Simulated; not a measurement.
Values are calculated unless marked as measured or tabulated.
Isoelectronic series with 7 electrons, all held in the configuration [He] 2s2 2p3, which need not be the ground one along the series. Code: a radial shooting solver on a logarithmic mesh with Libxc functionals. Model: scalar-relativistic Kohn-Sham, PBEsol, spin-polarised, spherical densities, finite nucleus; open shells are filled with parallel spins first (spin-orbit coupling, left out, can overturn this in heavy ions); Fermi nuclear charge, rms radius of each element as measured or else 0.836 A^(1/3) + 0.57 fm. Total energies (hartree) and orbital eigenvalues (eV):

ion    E (hartree)      2p up    2s down      2s up
As26+  -1651.82399  -2725.197  -2825.859  -2862.566
Nb34+  -2611.26876  -4512.002  -4681.088  -4728.026
In42+  -3806.88143  -6762.030  -7044.874  -7102.408
La50+   -5252.9249  -9488.796  -9956.660  -10025.26
Tb58+   -6968.1516  -12708.75  -13469.37  -13549.61
Ta66+   -8977.1455  -16441.48  -17653.92  -17746.52
Tl74+  -11312.7567  -20709.93  -22606.94  -22712.78
Ac82+  -14018.8801  -25540.81  -28461.21  -28581.36
Bk90+  -17156.5642  -30964.91  -35405.72  -35541.47
Db98+  -20812.0754  -37017.68  -43715.61  -43868.49

Timing: 10 timed runs behind this needed 0.06 to 2.5 s of wall time each (median 0.07 s), on one thread of Arm Neoverse V2. The hosts were shared with other jobs.
